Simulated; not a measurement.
Consider the ligand exchange at a B–N bond: `C=NB(F)Cl` + ethanol → `CCOB(F)Cl` + `C=N`.

Gas-phase electronic energies from the program, PBE0-D4/def2-TZVP geometries. CCSD(T)/CBS is the MP2 limit (def2-TZVPP, def2-QZVPP) plus CCSD(T) − MP2 in def2-TZVPP, frozen cores. This one scheme is used for every species. DFT in def2-TZVPP. B3LYP here is the variant with VWN-RPA as its local correlation; programs differ in this. HSE06 is defined as in plane-wave codes. Each species was taken in one conformer, which may not be the lowest.

```json
{"level": "LDA (SPW92)", "ΔE (kJ/mol)": "-57.3", "difference from CCSD(T)/CBS": "14.6"}
{"level": "PBE-D4", "ΔE (kJ/mol)": "-57.6", "difference from CCSD(T)/CBS": "14.3"}
{"level": "revPBE-D4", "ΔE (kJ/mol)": "-58.2", "difference from CCSD(T)/CBS": "13.7"}
{"level": "BLYP-D4", "ΔE (kJ/mol)": "-60.9", "difference from CCSD(T)/CBS": "11.0"}
{"level": "B97M-V", "ΔE (kJ/mol)": "-68.9", "difference from CCSD(T)/CBS": "3.0"}
{"level": "PBE0-D4", "ΔE (kJ/mol)": "-62.2", "difference from CCSD(T)/CBS": "9.7"}
{"level": "B3LYP-D4", "ΔE (kJ/mol)": "-64.2", "difference from CCSD(T)/CBS": "7.7"}
{"level": "r2SCANh-D4", "ΔE (kJ/mol)": "-65.8", "difference from CCSD(T)/CBS": "6.1"}
{"level": "r2SCAN0-D4", "ΔE (kJ/mol)": "-67.1", "difference from CCSD(T)/CBS": "4.8"}
{"level": "HSE06-D4", "ΔE (kJ/mol)": "-61.8", "difference from CCSD(T)/CBS": "10.1"}
{"level": "BHLYP-D4", "ΔE (kJ/mol)": "-69.9", "difference from CCSD(T)/CBS": "2.0"}
{"level": "CAM-B3LYP-D4", "ΔE (kJ/mol)": "-67.6", "difference from CCSD(T)/CBS": "4.3"}
{"level": "ωB97X-V", "ΔE (kJ/mol)": "-70.0", "difference from CCSD(T)/CBS": "1.9"}
{"level": "ωB97M-V", "ΔE (kJ/mol)": "-69.9", "difference from CCSD(T)/CBS": "2.0"}
{"level": "B2PLYP", "ΔE (kJ/mol)": "-66.7", "difference from CCSD(T)/CBS": "5.2"}
{"level": "PBE-QIDH", "ΔE (kJ/mol)": "-67.9", "difference from CCSD(T)/CBS": "4.0"}
{"level": "PBE", "ΔE (kJ/mol)": "-55.1", "difference from CCSD(T)/CBS": "16.8"}
{"level": "revPBE", "ΔE (kJ/mol)": "-53.1", "difference from CCSD(T)/CBS": "18.8"}
{"level": "BLYP", "ΔE (kJ/mol)": "-56.2", "difference from CCSD(T)/CBS": "15.7"}
{"level": "r2SCAN", "ΔE (kJ/mol)": "-64.0", "difference from CCSD(T)/CBS": "7.9"}
{"level": "PBE0", "ΔE (kJ/mol)": "-59.9", "difference from CCSD(T)/CBS": "12.0"}
{"level": "B3LYP", "ΔE (kJ/mol)": "-60.4", "difference from CCSD(T)/CBS": "11.5"}
{"level": "r2SCANh", "ΔE (kJ/mol)": "-64.9", "difference from CCSD(T)/CBS": "7.0"}
{"level": "r2SCAN0", "ΔE (kJ/mol)": "-66.1", "difference from CCSD(T)/CBS": "5.8"}
{"level": "HSE06", "ΔE (kJ/mol)": "-59.7", "difference from CCSD(T)/CBS": "12.2"}
{"level": "BHLYP", "ΔE (kJ/mol)": "-66.8", "difference from CCSD(T)/CBS": "5.1"}
{"level": "RPA@PBE/def2-TZVPP", "ΔE (kJ/mol)": "-77.0", "difference from CCSD(T)/CBS": "-5.1"}
{"level": "HF/def2-SVP", "ΔE (kJ/mol)": "-74.2", "difference from CCSD(T)/CBS": "-2.3"}
{"level": "MP2/def2-SVP", "ΔE (kJ/mol)": "-78.9", "difference from CCSD(T)/CBS": "-7.0"}
{"level": "CCSD/def2-SVP", "ΔE (kJ/mol)": "-80.0", "difference from CCSD(T)/CBS": "-8.1"}
{"level": "CCSD(T)/def2-SVP", "ΔE (kJ/mol)": "-80.5", "difference from CCSD(T)/CBS": "-8.6"}
{"level": "HF/def2-TZVPP", "ΔE (kJ/mol)": "-74.1", "difference from CCSD(T)/CBS": "-2.2"}
{"level": "MP2/def2-TZVPP", "ΔE (kJ/mol)": "-72.3", "difference from CCSD(T)/CBS": "-0.4"}
{"level": "SCS-MP2/def2-TZVPP", "ΔE (kJ/mol)": "-72.9", "difference from CCSD(T)/CBS": "-1.0"}
{"level": "CCSD(T)/def2-TZVPP", "ΔE (kJ/mol)": "-74.5", "difference from CCSD(T)/CBS": "-2.6"}
{"level": "HF/def2-QZVPP", "ΔE (kJ/mol)": "-74.3", "difference from CCSD(T)/CBS": "-2.4"}
{"level": "MP2/def2-QZVPP", "ΔE (kJ/mol)": "-70.9", "difference from CCSD(T)/CBS": "1.0"}
{"level": "HF/CBS(def2)", "ΔE (kJ/mol)": "-74.4", "difference from CCSD(T)/CBS": "-2.5"}
{"level": "MP2/CBS(def2)", "ΔE (kJ/mol)": "-69.8", "difference from CCSD(T)/CBS": "2.1"}
{"level": "CCSD/CBS(def2)", "ΔE (kJ/mol)": "-71.8", "difference from CCSD(T)/CBS": "0.1"}
{"level": "CCSD(T)/CBS", "ΔE (kJ/mol)": "-71.9", "difference from CCSD(T)/CBS": "0"}
```

Largest T1 diagnostic among the species: 0.013.

From BLYP to BHLYP (50 % exact exchange), in def2-TZVPP and without D4, ΔE moves by −10.6 kJ/mol. The D4 term adds −3.8 kJ/mol with B3LYP and −2.2 kJ/mol with PBE0; it sums over pairs of atoms, weighted by their polarisabilities, and B3LYP, whose exchange is more repulsive, gets the larger term.

CCSD(T)/CBS has its own doubt, a few kJ/mol and more with outer-core shells, so smaller differences from it don't rank the levels.

Wall-clock times of runs on species here (5 to 11 atoms): BLYP-D4/def2-TZVPP single point (4 runs), 0.9 to 2.1 s each on 2 to 4 threads; PBE0-D4/def2-TZVPP single point (4 runs), 0.8 to 2.8 s each on 2 to 4 threads; B3LYP-D4/def2-TZVPP single point (4 runs), 0.95 to 4.3 s each on 2 to 4 threads; wB97X-V/def2-TZVPP single point (4 runs), 3 to 7.5 s each on 2 to 4 threads; CCSD(T)/def2-QZVPP single point, 21 s on 2 threads; PBE0-D4/def2-TZVP vibrational analysis (4 runs), 11 s to 2.6 min each on 2 to 4 threads. They ran on AMD EPYC 7B13 or Arm Neoverse V2 (where recorded). Some hosts were shared, so the times are rough. The program was a development build.
